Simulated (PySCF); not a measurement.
Geometry:
| atom | x (Å) | y (Å) | z (Å) |
| --- | --- | --- | --- |
| In1 | 1.365 | -0.109 | 1.158 |
| C2 | 0.719 | 0.170 | 3.188 |
| H3 | 0.158 | 1.114 | 3.256 |
| H4 | 1.563 | 0.205 | 3.890 |
| H5 | 0.051 | -0.657 | 3.471 |
| C6 | 3.169 | -0.454 | 0.045 |
| H7 | 2.904 | -0.780 | -0.971 |
| H8 | 3.796 | -1.224 | 0.515 |
| H9 | 3.750 | 0.478 | -0.024 |
| O10 | 0.328 | 1.433 | 0.007 |
| C11 | -0.646 | 1.295 | -0.791 |
| C12 | -1.108 | 2.563 | -1.455 |
| C13 | -1.310 | 0.092 | -1.095 |
| C14 | -1.025 | -1.179 | -0.561 |
| C15 | -1.856 | -2.352 | -1.005 |
| O16 | -0.118 | -1.453 | 0.279 |
| H17 | -1.950 | 2.409 | -2.141 |
| H18 | -1.397 | 3.287 | -0.677 |
| H19 | -0.263 | 3.008 | -2.003 |
| H20 | -2.130 | 0.151 | -1.809 |
| H21 | -2.654 | -2.075 | -1.703 |
| H22 | -2.292 | -2.836 | -0.118 |
| H23 | -1.196 | -3.095 | -1.480 |

Geometry: PBE0-D3(BJ)/def2-SVP; GIAO shifts from PySCF 2.14, gas phase, scalar relativity only through the core potential, averaged over equivalent atoms.

At PBE0/pcSseg-1 (def2-TZVP on In) (268 basis functions, 94 s wall time on 1 thread of an Arm Neoverse V1, shared host):
```json
{"atoms": "C11/C14", "δ (ppm)": "197.1"}
{"atoms": "C13", "δ (ppm)": "102.6"}
{"atoms": "C12/C15", "δ (ppm)": "30.1"}
{"atoms": "C2/C6", "δ (ppm)": "-9.2"}
{"atoms": "H20", "δ (ppm)": "5.22"}
{"atoms": "H17/H18/H19/H21/H22/H23", "δ (ppm)": "1.92"}
{"atoms": "H3/H4/H5/H7/H8/H9", "δ (ppm)": "-0.09"}
{"atoms": "O10/O16", "δ (ppm)": "336.3"}
```

Chemical shifts δ = σref − σ; ¹³C (σref 184.41), ¹H (σref 31.27) vs TMS; H2O for ¹⁷O (σref 334.56), all at this level.

Question: Estimate the result of repeating the calculation with KT2/pcSseg-1 (def2-TZVP on In).

Answer: 
```tsv
atoms	δ at KT2/pcSseg-1 (def2-TZVP on In)	change
C11/C14	181.6	-15.5
C13	96.8	-5.8
C12/C15	28.9	-1.2
C2/C6	-6.4	+2.8
H20	5.02	-0.20
H17/H18/H19/H21/H22/H23	1.85	-0.07
H3/H4/H5/H7/H8/H9	0.00	+0.09
O10/O16	325.2	-11.1
```

Scale: TMS for ¹³C (183.22 ppm) and ¹H (31.18 ppm); H2O for ¹⁷O (330.66 ppm) (reference shieldings calculated alike).

The largest change is at C11/C14 (carbon bonded to 2 C, O). Cost: 268 basis functions, 100 s wall time on 1 thread of an Arm Neoverse V1, shared host. The order of the carbon signals is the same at both levels.

In is described by an effective core potential, so it has no shielding of its own here; spin–orbit effects on the atoms bonded to it, which can be large, are absent, and the values of these neighbours are rough. Unscaled 17O shifts of doubly bonded oxygen tend to come out too high, by tens of ppm or more. Experimental scales use liquid or dissolved standards, which lie at an offset from isolated H2O (liquid H2O: subtract about 36 ppm).
